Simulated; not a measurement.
The mean radii <r> (bohr) of the occupied orbitals of an atom or ion are listed with their occupations. All-electron calculation, scalar-relativistic Kohn-Sham, PBE, spin-polarised, spherical densities, finite nucleus; Fermi nuclear charge, rms radius of each element as measured or else 0.836 A^(1/3) + 0.57 fm. Program: a radial shooting solver on a logarithmic mesh with Libxc functionals.

| orbital | occ. | <r> |
|---|---|---|
| 1s | 2 | 0.009809 |
| 2s | 2 | 0.04119 |
| 2p | 6 | 0.04156 |
| 3s | 2 | 0.1076 |
| 3p | 6 | 0.1173 |
| 3d | 10 | 0.1083 |
| 4s | 2 | 0.2295 |
| 4p | 6 | 0.2577 |
| 4d | 10 | 0.2662 |
| 4f | 14 | 0.2527 |
| 5s | 2 | 0.4531 |
| 5p | 6 | 0.5246 |
| 5d | 10 | 0.5921 |
| 6s | 2 | 0.9272 |
| 5f | 14 | 0.7094 |
| 6p | 6 | 1.166 |
| 7s | 2 | 2.460 |
| 6d | 10 | 1.752 |

Name the element and its charge. Open shells, if any, are filled with parallel spins first.

Answer. Z = 112, copernicium, charge 0: Cn in [Rn] 5f14 6d10 7s2. The 1s radius gives Z: for a bare nucleus <r> = (2 gamma + 1)/(2Z) with gamma = sqrt(1 - (Z/c)^2), 0.009609 bohr for Z = 112, and screening makes it slightly larger (0.009809 here). The occupations add up to 112, and the charge is Z minus that.

The calculation behind this needed 0.36 s of wall time on one thread (processor not recorded).
